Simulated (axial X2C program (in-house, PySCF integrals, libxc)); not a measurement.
Spin–orbit effects down a group: molecules with C (ions), MP2

All values come from calculations with an in-house relativistic program for diatomic molecules, spin-free (one-electron X2C) or two-component (2c: spin–orbit coupling with atomic mean-field Coulomb and Gaunt terms, which also bring small scalar terms), in Dyall basis sets with cores contracted in-house; open shells are unrestricted.

Basis sets: At dyall-acv3z, Br dyall-acv3z, C dyall-av3z, Cl dyall-av3z, I dyall-acv3z. Frozen shells (counts by l): CCl⁻ Cl 2s1p, C 1s, 12 electrons correlated; CBr⁻ Br 3s2p1d, C 1s, 12 electrons correlated; CI⁻ I 4s3p2d, C 1s, 12 electrons correlated; AtC⁻ At 5s4p3d1f, C 1s, 12 electrons correlated. Where the outer core of a metal is frozen, bonds come out longer and ionisation energies lower.

| molecule | spin-free state | Re (Å) | ωe (cm⁻¹) | De (eV) | 2c state | Re 2c (Å) | ωe 2c (cm⁻¹) | De 2c (eV) |
| --- | --- | --- | --- | --- | --- | --- | --- | --- |
| CCl⁻ | M_S = 1, Λ = 0 | 1.859 | 517.3 | 1.67 | Ω = 1 | 1.859 | 517.3 | 1.67 |
| CBr⁻ | M_S = 1, Λ = 0 | 2.023 | 449.4 | 1.50 | Ω = 1 | 2.024 | 449.1 | 1.50 |
| CI⁻ | M_S = 1, Λ = 0 | 2.219 | 416.2 | 1.38 | Ω = 1 | 2.222 | 414.4 | 1.38 |
| AtC⁻ | M_S = 1, Λ = 0 | 2.328 | 394.2 | 1.32 | Ω = 1 | 2.350 | 377.5 | 1.34 |

Question: Work out the shifts from the spin-free to the two-component result.

Answer: 

```json
{"molecule": "CCl⁻", "2c state": "Ω = 1", "ΔRe (Å)": "0.000", "Δωe (cm⁻¹)": "0.0", "ΔDe (eV)": "0.00"}
{"molecule": "CBr⁻", "2c state": "Ω = 1", "ΔRe (Å)": "0.001", "Δωe (cm⁻¹)": "-0.3", "ΔDe (eV)": "0.00"}
{"molecule": "CI⁻", "2c state": "Ω = 1", "ΔRe (Å)": "0.003", "Δωe (cm⁻¹)": "-1.8", "ΔDe (eV)": "0.00"}
{"molecule": "AtC⁻", "2c state": "Ω = 1", "ΔRe (Å)": "0.022", "Δωe (cm⁻¹)": "-16.7", "ΔDe (eV)": "0.02"}
```

Shifts of one unit in the last digit are rounding.

Fragments in 2c: Cl- + C, Br- + C, I- + C, At- + C. Each entry is the lowest single determinant of a limited PBE0 search at one distance. De goes to single-determinant-based atoms at the same level (for ions the charge split of lowest energy) and is withheld (n/a) where an atom does not fit its ground term or J level. Main or longest-lived isotopes. One determinant is a doubtful description, or other states lie close, for CCl⁻, CBr⁻, CI⁻, AtC⁻; these need not be ground states, and all values refer to the states named. Some open-shell Ω = 0 determinants are out of reach, so the Ω given for CCl⁻, CBr⁻, CI⁻, AtC⁻ need not be the lowest component. With several unpaired electrons the Ω given is that of one determinant, not necessarily of the lowest component. Some light 2c atoms are not at their ground J level, so De misses part of their lowering (0.04 eV or less).

Timing: 8 timed runs behind this (inputs of 2 atoms) took 2.8 to 21 s of wall time each (median 6.6 s), on one thread of Arm Neoverse V1. The hosts were shared with other jobs, which can slow a run.
